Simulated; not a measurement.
Reactions of CH7GaGe (`[GaH2][CH2][GeH3]`).

Isolated molecules relaxed with PBE0-D4/def2-TZVP; ΔE leaves out vibrations. CCSD(T)/CBS adds triple-zeta CCSD(T) − MP2 to the extrapolated MP2 energy (def2 sets, frozen cores). This one scheme is used for every species. For Ga, Ge outer-core shells are correlated without core-valence functions, which leaves a few kJ/mol of doubt a bond. Scalar relativity is left out up to krypton. One conformer a species, not always the lowest. Close contacts that the SMILES don't draw, and that count in the energies: Ga···O 2.21 Å in `OB[NH][GaH2]`.

```
                                                                reaction  CCSD/CBS(def2) (kcal/mol)  CCSD(T)/CBS(def2) (kcal/mol)
            `[GaH2][CH2][GeH3]` + `NBO` → `OB[NH][GaH2]` + `[CH3][GeH3]`                       -9.5                          -9.7
`[GaH2][CH2][GeH3]` + `FC[SiH3]` → `F[CH]([SiH3])[GaH2]` + `[CH3][GeH3]`                        3.4                           3.3
              `[GaH2][CH2][GeH3]` + CH₃OH → `C[O][GeH3]` + `[CH3][GaH2]`                       -5.5                          -5.3
        `[GaH2][CH2][GeH3]` + `BCCl` → `B[CH](Cl)[GeH3]` + `[CH3][GaH2]`                       -0.4                          -1.1
                `[GaH2][CH2][GeH3]` + H₂S → `[SH][GeH3]` + `[CH3][GaH2]`                      -10.6                         -10.3
                 `[GaH2][CH2][GeH3]` + `BS` → `BS[CH2][GeH3]` + `[GaH3]`                       13.5                          13.1
```

Largest T1 diagnostic: 0.015, for `BS`.

Wall times of runs on species here (3 to 11 atoms): PBE0-D4/def2-TZVP relaxation (16 runs), 0.6 s to 2.8 min each; PBE0-D4/def2-TZVP vibrational analysis (14 runs), 2.9 s to 4.1 min each. They ran on 2 to 4 threads of various AMD EPYC and Arm Neoverse processors (where recorded). Some hosts were shared, so the times are rough. The program was a development build.
